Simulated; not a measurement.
Bh3+, configuration [Rn] 5f13 6d5 (not the ground configuration).

All-electron calculation, scalar-relativistic Kohn-Sham, SCAN, spin-polarised, spherical densities, finite nucleus; open shells are filled with parallel spins first (spin-orbit coupling, left out, can overturn this in heavy ions); meta-GGA in the generalised Kohn-Sham scheme; Fermi nuclear charge, rms radius 5.97 fm (estimated from 0.836 A^(1/3) + 0.57 fm). Program: a radial shooting solver on a logarithmic mesh with Libxc functionals.

Energy parts (eV):
| part | energy |
|---|---|
| total | -1128804.87 |
| kinetic | 1439843.94 |
| electron-nucleus | -2956159.26 |
| Hartree | 404522.92 |
| exchange-correlation | -17012.47 |

Orbitals (lengths in bohr, moments of r in powers of bohr):
orbital  occ.  eigenvalue (eV)       <r^4>
1s up       1        -170066.3   8.310e-08
1s down     1        -170066.3   8.310e-08
2s up       1        -33930.47  0.00001043
2s down     1        -33930.34  0.00001043
2p up       3        -26299.47  0.00001161
2p down     3        -26299.34  0.00001161
3s up       1        -9016.229   0.0003682
3s down     1        -9016.019   0.0003682
3p up       3        -6959.976   0.0005119
3p down     3        -6959.713   0.0005118
3d up       5        -5582.423   0.0004086
3d down     5        -5582.120   0.0004086
4s up       1        -2538.407    0.006953
4s down     1        -2538.085    0.006954
4p up       3        -1870.297     0.01072
4p down     3        -1870.051     0.01072
4d up       5        -1343.035     0.01311
4d down     5        -1342.727     0.01310
4f up       7        -836.2465     0.01242
4f down     7        -835.8329     0.01241
5s up       1        -651.1712      0.1057
5s down     1        -649.7408      0.1056
5p up       3        -432.9676      0.1846
5p down     3        -431.4175      0.1843
5d up       5        -244.7352      0.3295
5d down     5        -243.2288      0.3272
5f up       7         -71.7967       1.096
5f down     6         -70.1430       1.041
6s up       1        -131.3361       2.168
6s down     1        -128.5055       2.083
6p up       3         -77.3455       5.364
6p down     3         -73.4754       5.157
6d up       5         -34.2402       22.00

The highest occupied level is 6d up at -34.240 eV. The electron density at the nucleus is 2.565e+07 e/bohr^3 (large components only).

Empty levels of this run are not shown, since the potential may be unsettled where no density lies.

Cost: the calculation behind this took 0.3 s (wall time) on one thread (processor not recorded).
